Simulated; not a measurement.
Isoelectronic series with 61 electrons, all held in the configuration [Kr] 4d10 4f14 5s1, which need not be the ground one along the series. All-electron calculation, scalar-relativistic Kohn-Sham, PBEsol, spin-polarised, spherical densities, point nucleus; open shells are filled with parallel spins first (spin-orbit coupling, left out, can overturn this in heavy ions). Program: a radial shooting solver on a logarithmic mesh with Libxc functionals. Total energies (hartree) and mean radii <r> (bohr):

[
 {"ion": "Rn25+", "E (hartree)": "-23289.9752", "5s up": "0.6963", "4f down": "0.3883", "4f up": "0.3889", "4d down": "0.3911"},
 {"ion": "Fr26+", "E (hartree)": "-23966.1563", "5s up": "0.6801", "4f down": "0.3790", "4f up": "0.3796", "4d down": "0.3836"},
 {"ion": "Ra27+", "E (hartree)": "-24654.6342", "5s up": "0.6645", "4f down": "0.3703", "4f up": "0.3708", "4d down": "0.3764"},
 {"ion": "Ac28+", "E (hartree)": "-25355.5814", "5s up": "0.6496", "4f down": "0.3619", "4f up": "0.3625", "4d down": "0.3694"},
 {"ion": "Th29+", "E (hartree)": "-26069.1792", "5s up": "0.6352", "4f down": "0.3540", "4f up": "0.3545", "4d down": "0.3627"},
 {"ion": "Pa30+", "E (hartree)": "-26795.6177", "5s up": "0.6215", "4f down": "0.3465", "4f up": "0.3469", "4d down": "0.3563"},
 {"ion": "U31+", "E (hartree)": "-27535.0966", "5s up": "0.6082", "4f down": "0.3393", "4f up": "0.3397", "4d down": "0.3500"},
 {"ion": "Np32+", "E (hartree)": "-28287.8261", "5s up": "0.5954", "4f down": "0.3324", "4f up": "0.3328", "4d down": "0.3440"},
 {"ion": "Pu33+", "E (hartree)": "-29054.0272", "5s up": "0.5831", "4f down": "0.3258", "4f up": "0.3262", "4d down": "0.3381"},
 {"ion": "Am34+", "E (hartree)": "-29833.9329", "5s up": "0.5712", "4f down": "0.3195", "4f up": "0.3199", "4d down": "0.3325"},
 {"ion": "Cm35+", "E (hartree)": "-30627.7890", "5s up": "0.5597", "4f down": "0.3134", "4f up": "0.3138", "4d down": "0.3270"},
 {"ion": "Bk36+", "E (hartree)": "-31435.8553", "5s up": "0.5486", "4f down": "0.3076", "4f up": "0.3080", "4d down": "0.3217"},
 {"ion": "Cf37+", "E (hartree)": "-32258.4062", "5s up": "0.5378", "4f down": "0.3020", "4f up": "0.3024", "4d down": "0.3166"},
 {"ion": "Es38+", "E (hartree)": "-33095.7328", "5s up": "0.5274", "4f down": "0.2967", "4f up": "0.2970", "4d down": "0.3116"},
 {"ion": "Fm39+", "E (hartree)": "-33948.1435", "5s up": "0.5173", "4f down": "0.2915", "4f up": "0.2918", "4d down": "0.3067"},
 {"ion": "Md40+", "E (hartree)": "-34815.9663", "5s up": "0.5075", "4f down": "0.2865", "4f up": "0.2868", "4d down": "0.3020"},
 {"ion": "No41+", "E (hartree)": "-35699.5501", "5s up": "0.4980", "4f down": "0.2817", "4f up": "0.2820", "4d down": "0.2975"},
 {"ion": "Lr42+", "E (hartree)": "-36599.2671", "5s up": "0.4887", "4f down": "0.2771", "4f up": "0.2773", "4d down": "0.2931"},
 {"ion": "Rf43+", "E (hartree)": "-37515.5147", "5s up": "0.4797", "4f down": "0.2726", "4f up": "0.2728", "4d down": "0.2887"},
 {"ion": "Db44+", "E (hartree)": "-38448.7185", "5s up": "0.4710", "4f down": "0.2682", "4f up": "0.2685", "4d down": "0.2846"},
 {"ion": "Sg45+", "E (hartree)": "-39399.3353", "5s up": "0.4625", "4f down": "0.2640", "4f up": "0.2643", "4d down": "0.2805"},
 {"ion": "Bh46+", "E (hartree)": "-40367.8560", "5s up": "0.4541", "4f down": "0.2600", "4f up": "0.2602", "4d down": "0.2765"},
 {"ion": "Hs47+", "E (hartree)": "-41354.8101", "5s up": "0.4460", "4f down": "0.2561", "4f up": "0.2563", "4d down": "0.2727"},
 {"ion": "Mt48+", "E (hartree)": "-42360.7700", "5s up": "0.4381", "4f down": "0.2522", "4f up": "0.2524", "4d down": "0.2689"}
]

Cost: 24 timed runs behind this needed 0.25 to 0.32 s of wall time each (median 0.28 s), on one thread (processor not recorded).
